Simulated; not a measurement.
Results of a calculation; reference values are marked as such.
Species: F2.75+. Configuration: [He] 2s2 2p(up 1.75, down 0.5) (fractional occupations, a model configuration). Code: a radial shooting solver on a logarithmic mesh with Libxc functionals. Model: scalar-relativistic Kohn-Sham, r2SCAN, spin-polarised, spherical densities, finite nucleus; meta-GGA in the generalised Kohn-Sham scheme; Fermi nuclear charge, rms radius 2.8976 fm.

X-ray form factor f0, the Fourier transform of the density (f0(0) = 6.25):

sin(theta)/lambda (1/angstrom)  f0 (electrons)
0.05                                     6.178
0.1                                      5.972
0.15                                     5.651
0.2                                      5.249
0.25                                     4.800
0.3                                      4.337
0.4                                      3.472
0.5                                      2.780
0.6                                      2.284
0.8                                      1.733
1                                        1.484
1.25                                     1.297
1.5                                      1.133
2                                        0.823

Cost: the calculation behind this took 0.1 s on one thread (processor not recorded).
